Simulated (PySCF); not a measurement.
**Magnetisability: `FC1=CC[P@@H](=S)C1`, C$_{4}$H$_{6}$FPS**

Cartesian coordinates in Å; atom numbers follow the order of the lines, from 1:
```xyz
13

F    -1.811   -1.945    0.418
C    -0.843   -1.042    0.193
C     0.420   -1.227    0.542
C     1.353   -0.111    0.190
P     0.220    1.313   -0.162
S     0.724    2.657   -1.445
C    -1.240    0.225   -0.498
H     0.779   -2.118    1.029
H     2.062    0.119    0.989
H     1.931   -0.335   -0.715
H    -0.074    1.752    1.137
H    -1.346    0.079   -1.579
H    -2.179    0.633   -0.117
```

Method used: GIAO CAM-B3LYP/pcSseg-1 magnetisability, rotational g tensor and spin-rotation constants, non-relativistic, gas phase (PySCF). Geometry: GFN2-xTB.

Question: What are the magnetisability and the molar susceptibility?

Answer: Isotropic -1292 × 10⁻³⁰ J/T², or -77.8 × 10⁻⁶ cm³/mol; principal values -1326, -1301, -1248 × 10⁻³⁰ J/T², anisotropy 69 × 10⁻³⁰ J/T² (root of half the summed squared differences of the principal values). The susceptibility is in cgs units.

Question: Split it along the inertial axes a, b, c into diamagnetic and paramagnetic parts about the centre of mass, with the quadrupole moment.

Answer: 
| axis | χ (10⁻⁶ cm³/mol) | diamagnetic (10⁻⁶ cm³/mol) | paramagnetic (10⁻⁶ cm³/mol) | summed x² of all electrons (Å²) | quadrupole Θ (D Å) |
| --- | --- | --- | --- | --- | --- |
| a | -79.7 | -370.0 | 290.3 | 252.3 | -18.23 |
| b | -75.3 | -1161.8 | 1086.5 | 65.6 | +11.46 |
| c | -78.4 | -1348.7 | 1270.4 | 21.6 | +6.77 |

Anisotropies 2χaa − χbb − χcc = -5.7 and 2χbb − χaa − χcc = +7.5 × 10⁻⁶ cm³/mol. Θ is traceless in Buckingham's convention.

Question: And the rotational g tensor?

Answer: 
| axis | rotational constant (GHz) | g | nuclear part | electronic part |
| --- | --- | --- | --- | --- |
| a | 4.7968 | -0.0343 | 0.6200 | -0.6543 |
| b | 1.0285 | -0.0179 | 0.5071 | -0.5250 |
| c | 0.8886 | -0.0131 | 0.5173 | -0.5303 |

Asymmetric top; isotopes 12C, 19F, 1H, 31P, 32S; no vibrational averaging.

The PySCF run behind this (13 atoms in its input) took 28 s (wall time) on one thread of Intel Xeon 6975P-C, with a peak memory of 0.89 GiB. The host was shared with other jobs.
